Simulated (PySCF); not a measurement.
Al₂F₆, singlet, geometry from GFN2-xTB (such geometries of metal compounds can be far from the true shape). Base run: CCSD/STO-3G (PySCF).

The PySCF input:
```python
from pyscf import gto, scf, cc

mol = gto.M(
    atom='''
Al    1.353666    0.005266    0.007435
Al   -1.353666   -0.005266   -0.007435
F    -0.004636    1.173838    0.012601
F     2.028969   -0.007899    1.482192
F     2.045004    0.023748   -1.459817
F     0.004636   -1.173838   -0.012601
F    -2.045004   -0.023748    1.459817
F    -2.028969    0.007899   -1.482192
''',
    basis='sto-3g',
    charge=0,
    spin=0,
    verbose=4,
)

mf = scf.RHF(mol)
mf.kernel()

mycc = cc.CCSD(mf)
mycc.kernel()
print('E(CCSD) = %.10f' % mycc.e_tot)
```

Variants of this job, named by their change:

| change | ΔE vs base (kcal/mol) | MP2 correlation (Eh) | CC correlation without the perturbative part (Eh) | basis functions |
|---|---|---|---|---|
| base | 0.000 | -0.14912 | -0.16870 | 48 |
| cc.conv_tol = 1e-5 | 0.000 | -0.14912 | -0.16870 | 48 |
| frozen = 16 | 8.47 | -0.13478 | -0.15521 | 48 |
| cc.conv_tol = 1e-9 | 0.000 | -0.14912 | -0.16870 | 48 |
| frozen = 17 | 11.67 | -0.12960 | -0.15011 | 48 |
| frozen = 15 | 8.06 | -0.13545 | -0.15586 | 48 |
| method = ccsd(t) | [?] | -0.14912 | -0.16870 | 48 |
| method = mp2 | 12.29 | -0.14912 | - | 48 |
| cart = on | 0.000 | -0.14912 | -0.16870 | 48 |
| cc.iterative_damping = 0.8 | 0.000 | -0.14912 | -0.16870 | 48 |

Question: Complete the blanks.

Answer: 
- method = ccsd(t), ΔE vs base (kcal/mol): -7.44
